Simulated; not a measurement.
`[NH]=[W](=[NH])([OH])[F]` + `C[SiH2][TeH]` → `[CH3][W](=[NH])(=[NH])[F]` + `O[SiH2][TeH]`  (redistribution)

Calculated with an electronic-structure code (gas phase, PBE0-D4/def2-TZVP geometries, no zero-point term in ΔE). CBS: MP2 limit from def2 TZ/QZ plus the TZ coupled-cluster correction, frozen cores. Elements past krypton have def2 core potentials. For Te, W outer-core shells are correlated without core-valence functions, which leaves a few kJ/mol of doubt a bond. One conformer a species, not always the lowest.

| species | SCS-MP2/def2-QZVPP energy (Eh) |
| --- | --- |
| `[NH]=[W](=[NH])([OH])[F]` | -353.08911 |
| `C[SiH2][TeH]` | -598.26289 |
| `[CH3][W](=[NH])(=[NH])[F]` | -317.13877 |
| `O[SiH2][TeH]` | -634.21180 |

Work out ΔE.

ΔE = (-317.13877) + (-634.21180) − (-353.08911) − (-598.26289) = 0.00143 Eh = +0.9 kcal/mol. CCSD(T)/CBS gives +1.4 kcal/mol.

Largest T1 diagnostic among the species: 0.020, so the coupled-cluster value is less sure than usual.

From PBE to PBE0 (25 % exact exchange), in def2-TZVPP and without D4, ΔE moves by −0.9 kcal/mol. Leaving LDA and LC-ωPBE aside and taking each functional with its dispersion term where it has one, the values, not all of them listed here, spread over 2.8 kcal/mol, from BHLYP-D4 to revPBE-D4. At CCSD(T), def2-SVP lies +3.4 kcal/mol from the extrapolated value and def2-TZVPP +0.2 kcal/mol.

Wall-clock times of runs on species here (7 to 10 atoms): revPBE-D4/def2-TZVPP single point (4 runs), 2.1 to 2.7 s each; CCSD(T)/def2-TZVPP single point (4 runs), 73 s to 6 min each. They ran on 2 to 4 threads of Arm Neoverse V1 or Arm Neoverse V2 (where recorded). Some hosts were shared, so the times are rough. The program was a development build.
